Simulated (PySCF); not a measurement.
Choosing a molecule for a target property.

All species are isolated and taken at one optimised geometry, non-relativistic unless stated; the electronic structure was computed with PySCF and density fitting.

The conformers computed, where there is a choice (atom-mapped SMILES and torsion angles):
- `[CH3:1][O:2][CH2:3][C@@:4]([CH3:5])([F:6])[S:7](=[O:8])(=[O:9])[Cl:10]`: C1–O2–C3–C4 -77°, O2–C3–C4–C5 -48°, C3–C4–S7–O8 -61°
- `[CH3:1][N:2]([NH2:3])[CH2:4][C:5]([CH3:6])([CH3:7])[CH3:8]`: C1–N2–C4–C5 159°, N2–C4–C5–C6 75°, H–N3–N2–C1 -69°, H–N3–N2–C1 50°
- `[CH3:1][S:2][c:3]1[cH:4][p:5][c:6]([CH3:7])[p:8][c:9]1[CH:10]=[O:11]`: C1–S2–C3–C4 1°, P8–C9–C10–O11 180°
- `[CH3:1][N:2]([CH3:3])[c:4]1[cH:5][cH:6][p:7][c:8]([Cl:9])[cH:10]1`: C1–N2–C4–C5 170°
- `[CH3:1][CH2:2][NH:3][N:4]([CH3:5])[CH:6]([CH3:7])[CH3:8]`: C1–C2–N3–N4 -66°, C2–N3–N4–C5 -86°, N3–N4–C6–C7 -56°

Task: Wanted: smallest rotational constant below 0.43 GHz (GFN2-xTB) and HOMO–LUMO gap below 7 eV (PBE0/pcSseg-1), at GFN2-xTB geometries. Which candidate meets both?
A. `CSc1cpc(C)pc1C=O`
B. `N(C)(c1ccpc(Cl)c1)C`
C. `CCNN(C)C(C)C`
D. `COC[C@@](C)(F)S(=O)(=O)Cl`
E. `CN(N)CC(C)(C)C`

Result: A. Computed values:
| species | smallest rotational constant | HOMO–LUMO gap |
| --- | --- | --- |
| CSc1cpc(C)pc1C=O | 0.386 GHz | 3.76 eV |
| N(C)(c1ccpc(Cl)c1)C | 0.474 GHz | 4.77 eV |
| COC[C@@](C)(F)S(=O)(=O)Cl | 0.615 GHz | 6.66 eV |
| CCNN(C)C(C)C | 1.138 GHz | 7.91 eV |
| CN(N)CC(C)(C)C | 1.196 GHz | 7.46 eV |

Task: Wanted: dipole moment above 3.4 D (PBE0/pcSseg-1) and HOMO energy above -6 eV (PBE0/pcSseg-1), at GFN2-xTB geometries. Which candidate meets both?
A. `N(C)(c1ccpc(Cl)c1)C`
B. `CN(N)CC(C)(C)C`
C. `COC[C@@](C)(F)S(=O)(=O)Cl`
D. `CSc1cpc(C)pc1C=O`
E. `CCNN(C)C(C)C`

Result: A. Computed values:
```
                  species  dipole moment  HOMO energy
             CCNN(C)C(C)C         1.37 D     -6.43 eV
           CN(N)CC(C)(C)C         2.02 D     -6.25 eV
         CSc1cpc(C)pc1C=O         3.01 D     -6.67 eV
COC[C@@](C)(F)S(=O)(=O)Cl         3.74 D     -8.25 eV
      N(C)(c1ccpc(Cl)c1)C         5.72 D     -5.81 eV
```

Time and hardware: 5 timed runs behind this (PBE0/pcSseg-1 NMR shielding; inputs of 18 to 24 atoms) took 44 to 91 s of wall time each (median 58 s), on one thread of Arm Neoverse V1 (where recorded). Some hosts were shared, so the times are rough.
